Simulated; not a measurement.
Basis sets compared for Cu(NCMe)(SMe) (C3H6CuNS). Total charge 0; singlet. Geometry r2SCAN-D4/def2-SVP. The program on 4 threads of Arm Neoverse V1 on a shared host; times are rough, and most runs start from earlier orbitals.

```xyz
12

C     1.5301    1.3168    0.8142
C     2.5632    1.8782    1.6563
C    -2.5606   -2.1761   -1.3904
Cu   -0.6018    0.1672   -0.9266
N     0.6967    0.8685    0.1331
S    -2.1168   -0.5935   -2.2120
H     2.8114    2.8954    1.3158
H     3.4738    1.2604    1.6131
H     2.2197    1.9311    2.7012
H    -1.7094   -2.8726   -1.3399
H    -3.3512   -2.6527   -1.9906
H    -2.9551   -2.0227   -0.3741
```

No other spin state of charge 0 was run.

Binding counts from free atoms (C triplet, Cu doublet, N quartet, S triplet, H doublet) in the same basis, without a counterpoise term.

```
           level  functions  energy (Eh)  HOMO (eV)  LUMO (eV)  binding per atom (eV)  wall time
 PBE-D4/def2-SVP        135   -2210.3110      -3.71      -1.62                   4.13      1.4 s
PBE0-D4/def2-SVP        135   -2210.3567      -4.66      -0.77                   4.01      2.3 s
```

Problem. Estimate the rows for PBE-D4/def2-TZVP (with forces), PBE0-D4/def2-TZVP.

Solution. 
| level | functions | energy (Eh) | HOMO (eV) | LUMO (eV) | binding per atom (eV) | wall time |
| --- | --- | --- | --- | --- | --- | --- |
| PBE-D4/def2-TZVP (with forces) | 242 | -2210.8976 | -4.00 | -1.83 | 4.08 | 3.7 s |
| PBE0-D4/def2-TZVP | 242 | -2210.9289 | -4.93 | -0.94 | 3.96 | 6 s |
